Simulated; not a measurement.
Species: the roentgenium anion Rg-. Configuration: [Rn] 5f14 6d10 7s2. All-electron calculation, scalar-relativistic Kohn-Sham, PBEsol, spin-polarised, spherical densities, finite nucleus; Fermi nuclear charge, rms radius 6.05 fm (estimated from 0.836 A^(1/3) + 0.57 fm); hard spherical wall at 15 bohr. Program: a radial shooting solver on a logarithmic mesh with Libxc functionals.

Radial electron density D(r) = 4 pi r^2 rho(r):

```
   r/bohr * D(r) (the largest magnitude, 231, reaches the edge; | marks zero)
0.0006286 |        *
0.0007436 |          *
0.0008797 |            *
 0.001032 |               *
 0.001221 |                  *
 0.001445 |                    *
 0.001695 |                        *
 0.002005 |                           *
 0.002372 |                              *
 0.002784 |                                 *
 0.003293 |                                    *
 0.003864 |                                      *
 0.004571 |                                        *
 0.005408 |                                         *
 0.006346 |                                        *
 0.007507 |                                       *
  0.00888 |                                    *
  0.01042 |                                   *
  0.01233 |                                  *
  0.01458 |                                   *
  0.01711 |                                      *
  0.02024 |                                           *
  0.02395 |                                                 *
   0.0281 |                                                     *
  0.03324 |                                                      *
  0.03932 |                                                   *
  0.04615 |                                              *
  0.05459 |                                           *
  0.06457 |                                             *
  0.07578 |                                                  *
  0.08964 |                                                      *
   0.1052 |                                                   *
   0.1244 |                                           *
   0.1472 |                                     *
   0.1727 |                                     *
   0.2043 |                                         *
   0.2417 |                                        *
   0.2837 |                               *
   0.3356 |                    *
   0.3969 |                *
   0.4658 |                *
    0.551 |                *
   0.6518 |             *
   0.7649 |         *
   0.9049 |      *
     1.07 |    *
    1.256 |   *
    1.486 |  *
    1.758 | *
    2.063 |*
     2.44 |*
    2.864 |*
    3.387 *
    4.007 *
    4.702 *
    5.563 *
     6.58 *
    7.722 *
    9.134 *
    10.81 *
    12.68 *
```

D(r) has 5 maxima, at r = 0.00541, 0.0314, 0.0918, 0.216, 0.497 bohr, and minima at 0.0124, 0.0559, 0.157, 0.413 bohr, inside which lie 1.78, 10.49, 30.32, 62.86 electrons.

Time and hardware: the run behind this took 0.52 s of wall time on one thread of Arm Neoverse N1. The host was shared with other jobs, which can slow a run.
